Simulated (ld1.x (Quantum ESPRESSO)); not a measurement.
## beryllium (Be): PAW pseudisation with PBE, scalar-relativistic reference atom.

ld1.x (Quantum ESPRESSO) 7.5 input, shortened:

```
&input
   title='Be', zed=4., rel=1, dft='PBE', iswitch=3,
   config='[He] 2s1 2p1'
 /
 &inputp
   pseudotype=3, lpaw=.true., tm=.true., lloc=-2, rcloc=1.75,
   nlcc=.false.,
   which_augfun='BG', rmatch_augfun=0.70
 /
4
1S  1  0   2.00   0.00  0.65  0.85  0.0
2S  2  0   1.00   0.00  0.65  0.85  0.0
2P  2  1   1.00   0.00  3.05  3.45  0.0
2P  2  1   0.00   3.70  3.05  3.45  0.0
 &test
   configts(1)='1s2 2s1 2p1'
 /
```

All-electron outer shells of the reference configuration (PBE, scalar-relativistic, ld1.x):

| shell | level (eV) | outermost node (bohr) | outermost maximum (bohr) |
| --- | --- | --- | --- |
| 1s | -107.63 | – | 0.27 |
| 2s | -6.16 | 0.59 | 2.02 |
| 2p | -2.53 | – | 2.23 |

**Question.** Does this generation succeed?

**Answer.** No. ld1.x (Quantum ESPRESSO) 7.5 stopped with "run_pseudo: Errors in PS-KS equation": the pseudo-atom solver did not find the valence states with the expected number of nodes, which is the usual sign of a ghost state. Before that it printed "Warning: n=1, l=0 expected 0 nodes, found 1".

Cost: the run behind this lasted 0.44 s of wall time on one thread (processor not recorded).
